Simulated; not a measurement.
All-electron atom: Cm2+ in [Rn] 5f6.5 6d1.5 (fractional occupations, a model configuration). Calculated with a radial shooting solver on a logarithmic mesh with Libxc functionals: scalar-relativistic Kohn-Sham, LDA (Slater exchange, Perdew-Wang correlation), spin-unpolarised, spherical densities, finite nucleus; Fermi nuclear charge, rms radius 5.8153 fm.

Radial electron density D(r) = 4 pi r^2 rho(r):

```
   r/bohr * D(r) (the largest magnitude, 191, reaches the edge; | marks zero)
 0.000524 |  *
0.0007101 |    *
0.0009701 |       *
 0.001315 |          *
 0.001796 |               *
 0.002434 |                    *
 0.003299 |                           *
 0.004507 |                                  *
 0.006108 |                                      *
 0.008345 |                                       *
  0.01131 |                                     *
  0.01545 |                                  *
  0.02094 |                                     *
  0.02838 |                                               *
  0.03877 |                                                      *
  0.05255 |                                                 *
  0.07178 |                                           *
  0.09729 |                                                  *
   0.1319 |                                                 *
   0.1801 |                                 *
   0.2441 |                                     *
   0.3335 |                                *
    0.452 |                *
   0.6126 |            *
   0.8369 |        *
    1.134 |    *
    1.549 |  *
      2.1 |*
    2.869 *
    3.888 *
    5.269 *
    7.199 *
```

D(r) has 4 maxima, at r = 0.00789, 0.0397, 0.111, 0.273 bohr, and minima at 0.0161, 0.0701, 0.195 bohr, inside which lie 1.82, 10.76, 30.10 electrons.

Timing: the run behind this took 0.24 s of wall time on one thread (processor not recorded).
